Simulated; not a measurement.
Ionisation ladder of radon, from Rn I to Rn XXII. Each ion is in the ground configuration listed by NIST, and IE = E(next ion) - E(this ion). Calculated with a radial shooting solver on a logarithmic mesh with Libxc functionals: scalar-relativistic Kohn-Sham, PBEsol, spin-polarised, spherical densities, finite nucleus; open shells are filled with parallel spins first (spin-orbit coupling, left out, can overturn this in heavy ions); Fermi nuclear charge, rms radius 5.6915 fm.

species            configuration  E (hartree)  IE, Delta-SCF (eV)  IE, NIST (eV)       kind  error (eV)
Rn I                        [Rn]  -23541.3416              11.624         10.749       exp.      +0.875
Rn II                   [Hg] 6p5  -23540.9144              19.849           19.0     theory      +0.859
Rn III                  [Hg] 6p4  -23540.1850              28.550             29  semi-emp.      -0.850
Rn IV                   [Hg] 6p3  -23539.1358              40.627             37     theory      +3.727
Rn V                    [Hg] 6p2  -23537.6428              50.744             53     theory      -2.156
Rn VI                   [Hg] 6p1  -23535.7780              61.042             64     theory      -2.958
Rn VII                      [Hg]  -23533.5347              91.408             88     theory      +3.408
Rn VIII       [Xe] 4f14 5d10 6s1  -23530.1755              105.41            102     theory        +3.4
Rn IX             [Xe] 4f14 5d10  -23526.3017              156.66            154     theory        +2.7
Rn X               [Xe] 4f14 5d9  -23520.5445              177.16            174     theory        +3.3
Rn XI              [Xe] 4f14 5d8  -23514.0341              198.12            195     theory        +3.1
Rn XII             [Xe] 4f14 5d7  -23506.7532              219.50            218     theory        +1.5
Rn XIII            [Xe] 4f14 5d6  -23498.6867              241.22            240     theory        +1.2
Rn XIV             [Xe] 4f14 5d5  -23489.8219              269.82            264     theory        +5.8
Rn XV              [Xe] 4f14 5d4  -23479.9062              293.07            293     theory        +0.1
Rn XVI             [Xe] 4f14 5d3  -23469.1360              316.69            317     theory        -0.3
Rn XVII            [Xe] 4f14 5d2  -23457.4980              340.62            342     theory        -1.4
Rn XVIII           [Xe] 4f14 5d1  -23444.9804              364.81            367     theory        -2.2
Rn XIX                 [Xe] 4f14  -23431.5737              486.56            488     theory        -1.4
Rn XX     [Kr] 4d10 4f14 5s2 5p5  -23413.6931              513.84            520     theory        -6.2
Rn XXI    [Kr] 4d10 4f14 5s2 5p4  -23394.8099              541.05            550     theory        -9.0
Rn XXII   [Kr] 4d10 4f14 5s2 5p3  -23374.9268              575.47            580     theory        -4.5

Reference values: NIST Atomic Spectra Database (exp. = measured, semi-emp. = semi-empirical, theory = theoretical value adopted there). Errors are taken from the NIST values before rounding. The ionisation energy per charge of the ion left behind rises most, in proportion, at Rn IX ([Xe] 4f14 5d10), from 13.177 to 17.407 eV. Open shells are spherical and high-spin; term and fine-structure splittings are not resolved. Spin-orbit splitting is averaged out at the scalar-relativistic level.

Run times: 23 timed runs behind this took 0.23 to 2.7 s of wall time each (median 0.25 s), on one thread (processor not recorded).
